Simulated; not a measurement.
Reactions of AlF$_{2}$I (`[F][Al]([F])[I]`).

Computed with an electronic-structure code on PBE0-D4/def2-TZVP structures; ΔE is electronic, products minus reactants. CCSD(T)/CBS adds triple-zeta CCSD(T) − MP2 to the extrapolated MP2 energy (def2 sets, frozen cores). This one scheme is used for every species. Double bonds are as drawn, so ΔE can hold a change between cis and trans. DFT in def2-TZVPP. Elements past krypton have def2 core potentials. For Ga, I, In, Se outer-core shells are correlated without core-valence functions, which leaves a few kJ/mol of doubt a bond. Scalar relativity is left out up to krypton. Each species was taken in one conformer, which may not be the lowest. Close contacts that the SMILES don't draw, and that count in the energies: F···Al 2.03 Å in `[F][Al]([F])[O]CC(F)(F)F`; H···Al 1.92 Å in `B[S][Al]([F])[F]`.

| reaction | CCSD(T)/CBS(def2) (kcal/mol) |
| --- | --- |
| `[F][Al]([F])[I]` + `N=C=O` → `O=C=[N][Al]([F])[F]` + HI | 2.2 |
| `[F][Al]([F])[I]` + `N[SiH2][SeH]` → `[F][Al]([F])[SeH]` + `N[SiH2]I` | -0.3 |
| `[F][Al]([F])[I]` + H₂Se → `[F][Al]([F])[SeH]` + HI | 6.4 |
| `[F][Al]([F])[I]` + `OCC(F)(F)F` → `[F][Al]([F])[O]CC(F)(F)F` + HI | 0.5 |
| `[F][Al]([F])[I]` + `BS[SiH3]` → `B[S][Al]([F])[F]` + `[SiH3]I` | 0.1 |
| `[F][Al]([F])[I]` + `C=C/C=C/C` → `C=[CH][Al]([F])[F]` + `C/C=C/I` | 39.9 |
| `[F][Al]([F])[I]` + `C[Si](Cl)(Cl)Cl` → `[CH3][Al]([F])[I]` + `F[Si](Cl)(Cl)Cl` | 10.9 |
| `[F][Al]([F])[I]` + `CC(C)[NH][InH][F]` → `CC(C)[NH][Al]([F])[F]` + `[F][InH][I]` | ? |
| `[F][Al]([F])[I]` + `C[Si](C)(C)C` → `C[Si](C)(C)[Al]([F])[F]` + `CI` | ? |
| `[F][Al]([F])[I]` + `[CH3][Ga]([Cl])[C]#N` → `N#[C][Al]([F])[F]` + `[CH3][Ga]([Cl])[I]` | ? |

Q: Fill in the missing values. (An estimate is asked.)

A: Computed: `[F][Al]([F])[I]` + `CC(C)[NH][InH][F]` → `CC(C)[NH][Al]([F])[F]` + `[F][InH][I]`: -16.3 kcal/mol; `[F][Al]([F])[I]` + `C[Si](C)(C)C` → `C[Si](C)(C)[Al]([F])[F]` + `CI`: +44.6 kcal/mol; `[F][Al]([F])[I]` + `[CH3][Ga]([Cl])[C]#N` → `N#[C][Al]([F])[F]` + `[CH3][Ga]([Cl])[I]`: -1.6 kcal/mol.

Largest T1 diagnostic: 0.018, for `N=C=O`.

Wall-clock times of runs on species here (2 to 17 atoms): PBE0-D4/def2-TZVPP single point (28 runs), 0.35 to 13 s each on 2 to 4 threads, plus one NVIDIA H100 GPU for 5 of the runs; PBE0-D4/def2-TZVP vibrational analysis (24 runs), 3.6 s to 4.1 min each on 2 to 4 threads, plus one NVIDIA H100 GPU for one of the runs. They ran on various AMD EPYC, Arm Neoverse and Intel Xeon processors (where recorded). Some hosts and some GPUs were shared, so the times are rough. The program was a development build.
